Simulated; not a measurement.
Species: Po I. Configuration: [Hg] 6p4.

Calculated with a radial shooting solver on a logarithmic mesh with Libxc functionals: scalar-relativistic Kohn-Sham, PBE, spin-polarised, spherical densities, point nucleus; open shells are filled with parallel spins first (spin-orbit coupling, left out, can overturn this in heavy ions).

Energy parts (eV):
| part | energy |
|---|---|
| total | -603895.14 |
| kinetic | 687807.50 |
| electron-nucleus | -1511736.36 |
| Hartree | 230994.98 |
| exchange-correlation | -10961.26 |

Orbitals (lengths in bohr, moments of r in powers of bohr; r(max) is where P^2 peaks; r(90%) holds 90 % of the orbital's charge):
orbital  occ.  eigenvalue (eV)      <r^2>    r(max)  r(90%)
1s up       1        -93290.49  0.0003351  0.009470  0.0285
1s down     1        -93290.46  0.0003351  0.009470  0.0285
2s up       1        -16836.88   0.005070   0.05522   0.102
2s down     1        -16836.87   0.005070   0.05522   0.102
2p up       3        -14357.09   0.004359   0.04622  0.0974
2p down     3        -14357.07   0.004359   0.04622  0.0974
3s up       1        -4086.253    0.03256    0.1558   0.247
3s down     1        -4086.236    0.03256    0.1558   0.247
3p up       3        -3380.536    0.03395    0.1565   0.256
3p down     3        -3380.517    0.03395    0.1565   0.256
3d up       5        -2684.043    0.02815    0.1275   0.240
3d down     5        -2684.026    0.02815    0.1275   0.240
4s up       1        -950.3028     0.1544    0.3495   0.530
4s down     1        -950.2745     0.1544    0.3495   0.530
4p up       3        -719.2091     0.1775    0.3697   0.572
4p down     3        -719.1788     0.1775    0.3697   0.572
4d up       5        -458.8473     0.1979    0.3748   0.616
4d down     5        -458.8130     0.1979    0.3748   0.616
4f up       7        -173.0509     0.2190    0.3346   0.677
4f down     7        -173.0119     0.2190    0.3346   0.677
5s up       1        -171.8544     0.7329    0.7529    1.15
5s down     1        -171.7716     0.7329    0.7529    1.15
5p up       3        -106.1327     0.9551    0.8395    1.32
5p down     3        -106.0528     0.9540    0.8396    1.32
5d up       5         -33.2372      1.600    0.9977    1.76
5d down     5         -33.0296      1.581    0.9971    1.75
6s up       1         -17.3272      4.802     1.795    3.00
6s down     1         -16.2848      4.740     1.778    2.98
6p up       3          -6.1070      9.017     2.308    4.20
6p down     1          -4.9189      9.480     2.296    4.34

The highest occupied level is 6p down at -4.919 eV. For comparison, the ionisation energy in NIST's Atomic Spectra Database is 8.418 eV (measured). In exact Kohn-Sham theory the highest level is minus the ionisation energy, but local and semilocal functionals leave it too shallow, through self-interaction and a potential that decays too fast; potentials with the right tail come closer. Summed over all electrons, <r^2> = 76.18 bohr^2, which gives a Langevin (diamagnetic) susceptibility term of -60.3 x 10^-6 cm^3/mol.

Cost: the calculation behind this took 3.8 s (wall time) on one thread (processor not recorded).
